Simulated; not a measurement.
**Relative stability**

Two relaxed structures of C$_{2}$H$_{5}$BO, singlet (PBE0-D4/def2-TZVP; forces vanish, vibrations not checked).

A:

```
9
angstrom
C -0.8819 0.5181 -0.8188
C 0.0759 -0.6428 -0.5372
B 0.8908 -0.4655 0.7509
O 1.5239 -0.3138 1.7643
H -1.4344 0.3414 -1.7431
H -1.6067 0.6396 -0.0122
H -0.3430 1.4610 -0.9246
H -0.4746 -1.5862 -0.4602
H 0.7799 -0.7708 -1.3660
```

B:

```tsv
atom	x (Å)	y (Å)	z (Å)
C1	-0.9885	0.6389	-0.8646
C2	0.9860	-0.3600	0.7260
B3	-0.0517	-0.4341	-0.1897
O4	2.0385	-0.4335	1.4277
H5	-0.9186	0.5683	-1.9534
H6	-2.0344	0.4572	-0.6029
H7	-0.7402	1.6614	-0.5773
H8	-0.1455	-1.6329	-0.3605
H9	1.8410	-0.5222	2.3776
```

Computed with an electronic-structure code (basis: def2-TZVPP); correlated methods freeze the cores. B3LYP uses VWN-RPA correlation.

(1) Which structure is lower at CCSD(T), and by how much? (Judge from chemistry; the value comes from the calculation.)

No T1 diagnostic of these runs exceeds 0.019.

## Answers

(1) The calculation gives: A, by 411.5 kJ/mol (electronic energy, against the other). By their contacts, A is C₂H₅BO ([CH3][CH2][B][O]) and B is C₂H₅BO ([CH3][BH][C][OH]).

All methods give the same order:

```csv
method,E(B) − E(A) (kJ/mol)
PBE-D4,379.0
r2SCAN-D4,391.4
PBE0-D4,391.7
B3LYP-D4,395.7
wB97M-V,397.9
HF,408.8
MP2,440.5
CCSD,413.0
CCSD(T),411.5
```

Labels in which every atom is bracketed show which atoms are joined, not bond orders.

For scale, one of the runs: CCSD(T)/def2-TZVPP, 194 basis functions, launched by `dft run in.yaml --threads 2 --pin off --events-out ev --progress --plain --max-ram 4352MiB`. The run took 39 s on 2 CPU threads of an Intel Xeon Platinum 8223CL (shared host), with 2.3 GiB of host memory at its peak.
